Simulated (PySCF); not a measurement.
**Spin states and ions at one geometry of [OsO3(CH3)]+**

PySCF 2.14.0, RKS r2SCAN, Os def2-SVP with ECP60, O def2-SVP, C def2-SVP, H def2-SVP; non-relativistic Hamiltonian with scalar-relativistic core potentials where named; density fitting; no spin-orbit coupling; singlets restricted, open shells unrestricted. The geometry is relaxed for charge +1, singlet, vacuum:

```xyz
8

Os    0.0000    0.0044   -0.2697
O     1.4042    0.2181   -1.1774
O     0.0000    0.9027    1.1568
O    -1.4042    0.2181   -1.1774
C     0.0000   -1.9423    0.2987
H     0.0000   -2.5510   -0.6250
H     0.9157   -2.1076    0.8970
H    -0.9157   -2.1076    0.8970
```

Energies count from the relaxed state; an electron taken off or put on is at rest in vacuum. Charges and spins are Mulliken's.

| state | energy (eV) | spin squared | charge on Os1 (e) | spin on Os1 (e) | dipole about the centre of mass (D) |
| --- | --- | --- | --- | --- | --- |
| charge +1, singlet, vacuum | 0.00 | 0.00 | 1.30 | 0.00 | 4.27 |
| charge +1, triplet, vacuum | 3.20 | 2.03 | 1.20 | 0.40 | 3.48 |
| charge +2, doublet, vacuum | 18.77 | 0.81 | 1.40 | -0.25 | 4.98 |

**Question.** What does the state charge 0, doublet, vacuum give?

**Answer.** energy (eV) -8.38, spin squared 0.76, charge on Os1 (e) 1.08, spin on Os1 (e) 0.52, dipole about the centre of mass (D) 3.09.

With an electron taken off (doublet) the charges change, summed by element, by Os +0.10 e, O +0.65 e, C +0.05 e, H +0.19 e. The vertical ionisation energy is 18.77 eV, against −ε(HOMO) = 15.55 eV of the relaxed state. The level lies 3.2 eV too high, as is usual for semilocal functionals and global hybrids, which keep a self-interaction error.

With an electron put on (doublet) the charges change, summed by element, by Os -0.22 e, O -0.54 e, C -0.00 e, H -0.24 e. The vertical electron affinity is 8.38 eV, against −ε(LUMO) = 11.71 eV of the relaxed state.

Open shells may have lower solutions than those found.

No frequency check is given that shows the relaxed geometry to be a minimum.

Run times: 5 timed runs behind this (inputs of 8 atoms) took 8.3 s to 7.6 min of wall time each (median 15 s), on 2 threads of Arm Neoverse V2. The hosts were shared with other jobs.
